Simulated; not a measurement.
Relaxed structures of C2H3BS, singlet (PBE0-D4/def2-TZVP; forces vanish, vibrations not checked; lower isomers may exist, and structures with a doubtful reference or unclear bonds are left out; Å). Computed with an electronic-structure code (basis: def2-TZVPP); correlated methods freeze the cores.

Problem. Rank them by CCSD(T) energy, lowest first, and give each one's height above the lowest. Links in brackets join atoms within 1.22 times the sum of their covalent radii (1.1 for two metals). (An estimate is asked for; the value comes from the calculation.)
A.
C₂H₃BS ([C][C][BH][SH2])
```
7
angstrom
C -1.2935 -0.0707 -1.0905
C -0.6428 0.0861 -0.0176
B 0.2572 0.2334 1.0673
S 2.0313 -0.5714 0.5811
H 2.9219 0.3998 0.8715
H 0.2984 0.6239 2.1889
H 1.9657 -0.2876 -0.7309
```
B.
C₂H₃BS ([SH][C]1[BH][CH]1)
```
7
angstrom
C 0.9180 -0.1422 -0.0711
C -0.4119 0.0735 0.0677
B 0.4590 0.2758 1.2454
S -1.9030 0.0542 -0.7408
H -1.4722 -0.3332 -1.9582
H 0.6182 0.5619 2.3804
H 1.6092 -0.4443 -0.8451
```
C.
C₂H₃BS ([CH][C][BH][SH])
```
7
angstrom
C -1.5934 -0.0332 -0.9103
C -0.6991 0.0651 -0.1049
B 0.4149 0.1887 0.9021
S 2.1107 -0.1477 0.4979
H -2.3854 -0.1188 -1.6182
H 0.2112 0.5210 2.0286
H 1.9412 -0.4751 -0.7951
```
D.
a complex of BHS ([BH][S]) + C₂H₂ (C#C)
```
7
angstrom
C -2.0141 0.0060 -0.6288
C -1.3501 -0.8518 -0.1214
B 1.3537 0.7786 1.0120
S 2.1517 -0.4622 1.6333
H -2.6078 0.7655 -1.0812
H 0.7864 1.7031 0.5636
H -0.7560 -1.6116 0.3309
```

Solution. Computed: C (0.000 eV), B (0.767 eV), D (0.993 eV), A (3.649 eV). Heights count from the lowest.

T1 diagnostic: at most 0.017.

For scale, one of the runs: CCSD(T)/def2-TZVPP, 177 basis functions, launched by `dft run in.yaml --threads 2 --pin off --events-out ev --progress --plain --max-ram 4352MiB`. The run took 27 s on 2 CPU threads of an Arm Neoverse V2 (shared host), with 1.6 GiB of host memory at its peak.
